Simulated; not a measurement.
Reaction (formal exchange of groups at the Si–N bond): `FCN[SiH2]Cl` + `B[SiH2]C=O` → `B[SiH2][SiH2]Cl` + `O=CNCF`

Gas-phase electronic energies from the program, PBE0-D4/def2-TZVP geometries. CCSD(T)/CBS adds triple-zeta CCSD(T) − MP2 to the extrapolated MP2 energy (def2 sets, frozen cores). Functionals use def2-TZVPP. One conformer a species, not always the lowest. Close contacts that the SMILES don't draw, and that count in the energies: Cl···B 2.28 Å in `B[SiH2][SiH2]Cl`.

**Question.** Is it downhill or uphill in electronic energy at CCSD(T)/CBS, and by how much? (An estimate is asked.)

**Answer.** The program gave: Nearly level: ΔE = +0.1 kcal/mol.

**Question.** What do these levels give: PBE-D4, BLYP-D4, ωB97M-V, PBE, CCSD/def2-SVP, HF/def2-TZVPP? (Best estimate.)

**Answer.** The program gave: PBE-D4 -8.8, BLYP-D4 -1.5, ωB97M-V -1.6, PBE -7.8, CCSD/def2-SVP -4.4, HF/def2-TZVPP 9.8 kcal/mol.

Largest T1 diagnostic among the species: 0.016.

At CCSD(T), def2-SVP lies −6.2 kcal/mol from the extrapolated value and def2-TZVPP −0.7 kcal/mol. From BLYP to BHLYP (50 % exact exchange), in def2-TZVPP and without D4, ΔE moves by +1.8 kcal/mol.

Wall-clock times of runs on species here (9 to 10 atoms): BLYP-D4/def2-TZVPP single point (4 runs), 1.1 to 3.6 s each; CCSD(T)/def2-TZVPP single point (4 runs), 74 s to 6.9 min each. They ran on 2 to 4 threads of AMD EPYC 7B13 or Arm Neoverse V1 (where recorded). Some hosts were shared, and the program was a development build.
